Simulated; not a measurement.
The numbers below are computed, except where a source is named.
Question: The table gives one normalised radial function P(r) = r R(r) of Ts in [Rn] 5f14 6d10 7s2 7p5 (r in bohr). Code: a radial shooting solver on a logarithmic mesh with Libxc functionals. Model: scalar-relativistic Kohn-Sham, exchange-only r2SCAN, spin-polarised, spherical densities, finite nucleus; open shells are filled with parallel spins first (spin-orbit coupling, left out, can overturn this in heavy ions); meta-GGA in the generalised Kohn-Sham scheme; Fermi nuclear charge, rms radius 6.13 fm (estimated from 0.836 A^(1/3) + 0.57 fm).

r	P
0.0018	0.0062
0.002478	0.0099
0.003386	0.0153
0.004662	0.0236
0.006421	0.0353
0.008842	0.0507
0.01208	0.0679
0.01664	0.0826
0.02291	0.0840
0.03155	0.0574
0.0431	-0.0035
0.05936	-0.0822
0.08174	-0.1132
0.1126	-0.0297
0.1538	0.1160
0.2118	0.1337
0.2916	-0.0738
0.4016	-0.2157
0.5487	-0.0016
0.7556	0.3048
1.041	0.2073
1.433	-0.2474
1.958	-0.6066
2.696	-0.6477
3.713	-0.4533
5.113	-0.2213
6.985	-0.0745
9.619	-0.0150

Which n and l does it have? It may be an empty orbital.

Answer: n = 7, l = 1: the number of nodes gives n - l - 1 = 5, the rise at small r (about r^(l+1), flatter next to the nucleus through relativity) gives l, and the extent must fit the shell. The curve is that of 7p down; the table hardly tells the two spins apart. 7p down: eigenvalue -5.003 eV, 5 radial nodes at r = 0.0425, 0.120, 0.266, 0.549, 1.22 bohr, <r> = 2.90 bohr, 90 % of the charge inside 4.35 bohr.

Cost: the run behind this took 0.25 s of wall time on one thread (processor not recorded).
